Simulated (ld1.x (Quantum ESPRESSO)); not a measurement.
## PBEsol RRKJ dataset for nobelium, scalar-relativistic all-electron reference.

ld1.x (Quantum ESPRESSO) 7.5 was run on this input:

```
&input
   title='No', zed=102., rel=1, dft='PBESOL', iswitch=3,
   config='[Rn] 5f13 6d1 7s2 7p0',
   nld=4, rlderiv=4.20, eminld=-7.0, emaxld=5.0, deld=0.02
 /
 &inputp
   pseudotype=2, tm=.false., rho0=0.01, lloc=0,
   nlcc=.true., rcore=0.95,
   file_pseudopw='No.UPF', file_wfcaegen='ae.wfc', file_wfcncgen='nc.wfc', file_beta='beta', file_chi='chi'
 /
4
6P  2  1   6.00   0.00  2.10  2.10  0.0
6D  3  2   1.00   0.00  3.85  3.85  0.0
5F  4  3  13.00   0.00  1.00  1.00  0.0
6S  1  0   2.00   0.00  1.20  1.20  0.0
 &test
   configts(1)='5f13 6s2 6p6 6d1 7s2 7p0'
 /
```

Command:

```bash
ld1.x < No.in > No.out
```

The program printed (shortened: banner, matrices, multipoles, cross overlaps and the repeated all-electron block are left out):

```
Program LD1 v.7.5
     --------------------------- All-electron run ----------------------------

     No
     scalar relativistic calculation

     atomic number is102.00
     dft =PBESOL   lsd =0 sic =0 latt =0  beta=0.20 tr2=1.0E-14
     Exchange-correlation= PBESOL
                           (   1   4  10   8   0   0   0)
     mesh =1299 r(mesh) =  99.48702 a.u. xmin = -7.00 dx = 0.01250
     1 Ry =  13.60569312 eV, c = 137.03599908

     n l     nl                  e(Ry)          e(Ha)          e(eV)
     1 0     1S 1( 2.00)    -11056.6917     -5528.3458   -150433.9538
     2 0     2S 1( 2.00)     -2154.4089     -1077.2045    -29312.2270
     2 1     2P 1( 6.00)     -1709.3189      -854.6594    -23256.4680
     3 0     3S 1( 2.00)      -561.2315      -280.6157     -7635.9431
     3 1     3P 1( 6.00)      -440.7022      -220.3511     -5996.0590
     4 0     4S 1( 2.00)      -151.3004       -75.6502     -2058.5466
     4 1     4P 1( 6.00)      -112.1837       -56.0919     -1526.3373
     3 2     3D 1(10.00)      -353.7613      -176.8806     -4813.1673
     5 0     5S 1( 2.00)       -35.3066       -17.6533      -480.3712
     5 1     5P 1( 6.00)       -22.6837       -11.3419      -308.6280
     4 2     4D 1(10.00)       -79.0571       -39.5285     -1075.6263
     6 0     6S 1( 2.00)        -5.0548        -2.5274       -68.7745
     5 2     5D 1(10.00)       -11.2172        -5.6086      -152.6184
     4 3     4F 1(14.00)       -45.9807       -22.9903      -625.5993
     6 1     6P 1( 6.00)        -2.1526        -1.0763       -29.2882
     5 3     5F 1(13.00)        -0.8115        -0.4058       -11.0415
     6 2     6D 1( 1.00)        -0.1040        -0.0520        -1.4153
     7 0     7S 1( 2.00)        -0.3751        -0.1876        -5.1040
     7 1     7P 1( 0.00)        -0.0784        -0.0392        -1.0666

     final scf error:  6.5E-15 reached in  31 iterations

     Etot =  -73167.550465 Ry,  -36583.775233 Ha, -995495.238189 eV

     Ekin =   91059.582745 Ry,   45529.791373 Ha, 1238928.738743 eV
     Encl = -189879.759310 Ry,  -94939.879655 Ha,-2583445.735442 eV
     Eh   =   26779.754904 Ry,   13389.877452 Ha,  364357.127135 eV
     Exc  =   -1127.128804 Ry,    -563.564402 Ha,  -15335.368624 eV

     normalization and overlap integrals

     s(1S/1S) =  1.000000  <r> =   0.0116  <r2> =    0.0002  r(max) =   0.0066
     s(2S/2S) =  1.000000  <r> =   0.0486  <r2> =    0.0028  r(max) =   0.0408
     s(2P/2P) =  1.000000  <r> =   0.0469  <r2> =    0.0027  r(max) =   0.0360
     s(3S/3S) =  1.000000  <r> =   0.1259  <r2> =    0.0182  r(max) =   0.1165
     s(3P/3P) =  1.000000  <r> =   0.1329  <r2> =    0.0205  r(max) =   0.1225
     s(4S/4S) =  1.000000  <r> =   0.2698  <r2> =    0.0822  r(max) =   0.2592
     s(4P/4P) =  1.000000  <r> =   0.2960  <r2> =    0.0995  r(max) =   0.2830
     s(3D/3D) =  1.000000  <r> =   0.1216  <r2> =    0.0173  r(max) =   0.1003
     s(5S/5S) =  1.000000  <r> =   0.5444  <r2> =    0.3313  r(max) =   0.5221
     s(5P/5P) =  1.000000  <r> =   0.6208  <r2> =    0.4325  r(max) =   0.5916
     s(4D/4D) =  1.000000  <r> =   0.3057  <r2> =    0.1074  r(max) =   0.2830
     s(6S/6S) =  1.000000  <r> =   1.1924  <r2> =    1.5899  r(max) =   1.0915
     s(5D/5D) =  1.000000  <r> =   0.7147  <r2> =    0.5799  r(max) =   0.6538
     s(4F/4F) =  1.000000  <r> =   0.2946  <r2> =    0.1006  r(max) =   0.2435
     s(6P/6P) =  1.000000  <r> =   1.5315  <r2> =    2.6511  r(max) =   1.3331
     s(5F/5F) =  1.000000  <r> =   1.0195  <r2> =    1.2738  r(max) =   0.7788
     s(6D/6D) =  1.000000  <r> =   3.2618  <r2> =   13.4596  r(max) =   2.1171
     s(7S/7S) =  1.000000  <r> =   3.5064  <r2> =   13.9846  r(max) =   2.9301
     s(7P/7P) =  1.000000  <r> =   5.7935  <r2> =   39.2725  r(max) =   4.5382

     ------------------------ End of All-electron run ------------------------

     --------------------- Generating NC pseudopotential ---------------------

      Generating local pot.: lloc=0, matching radius rcloc =   1.2000

      Computing core charge for nlcc:

       r > 0.95 : true rho core
       r < 0.95 : rho core = a sin(br)/r    a=  28.74  b=   2.84

      Integrated core pseudo-charge :  14.17

      Wfc   6P  rcut= 2.117  Estimated cut-off energy=       40.73 Ry
      This function has    0 nodes for 0 < r <    2.117

      Wfc   6D  rcut= 3.858  Estimated cut-off energy=       15.71 Ry
      This function has    0 nodes for 0 < r <    3.858

      Wfc   5F  rcut= 1.000  Estimated cut-off energy=      294.54 Ry
      This function has    0 nodes for 0 < r <    1.000

     ------------------- End of pseudopotential generation -------------------

     Computing logarithmic derivative in   4.18412
     Computing logarithmic derivative in   4.18412
     Computing the partial wave expansion
       no projector for channel:   0
     R is outside the sphere for l=    1 j= 0.00
     R is outside the sphere for l=    2 j= 0.00
     R is outside the sphere for l=    3 j= 0.00

     ---------------------- Testing the pseudopotential ----------------------

     No
     scalar relativistic calculation

     atomic number is102.00   valence charge is 24.00
     dft =PBESOL   lsd =0 sic =0 latt =0  beta=0.20 tr2=1.0E-14
     mesh =1299 r(mesh) =  99.48702 xmin = -7.00 dx = 0.01250

     n l     nl             e AE (Ry)        e PS (Ry)    De AE-PS (Ry)
     4 3     5F   1(13.00)       -0.81154       -0.81153       -0.00000
     1 0     6S   1( 2.00)       -5.05483       -5.05492        0.00009
     2 1     6P   1( 6.00)       -2.15265       -2.15265        0.00000
     3 2     6D   1( 1.00)       -0.10402       -0.10402        0.00000
     2 0     7S   1( 2.00)       -0.37513       -0.38039        0.00526  !
     3 1     7P   1( 0.00)       -0.07839       -0.07996        0.00157

     eps = 8.6E-15  iter = 14

     Etot =  -73167.550465 Ry,  -36583.775233 Ha, -995495.238189 eV
     Etotps =  -436.923927 Ry,    -218.461964 Ha,   -5944.652873 eV

     Ekin =     297.537582 Ry,     148.768791 Ha,    4048.205027 eV
     Encl =    -828.227739 Ry,    -414.113870 Ha,  -11268.612456 eV
     Ehrt =     382.139952 Ry,     191.069976 Ha,    5199.278923 eV
     Ecxc =     -74.047141 Ry,     -37.023570 Ha,   -1007.462670 eV
     (Ecc =     -27.407896 Ry,     -13.703948 Ha,    -372.903423 eV)
     Epseu=    -214.326582 Ry,    -107.163291 Ha,   -2916.061697 eV

     ---------------------- End of pseudopotential test ----------------------
```

ld1.x takes every shell without a wave as core, so the model core holds the 7s electrons as well and exchange and correlation see them twice. This cancels in the reference configuration, but the file is broken for other ones, and its errors say nothing about a proper core correction.

Generation and configuration tests took about 4.3 s on one core of a shared server CPU.
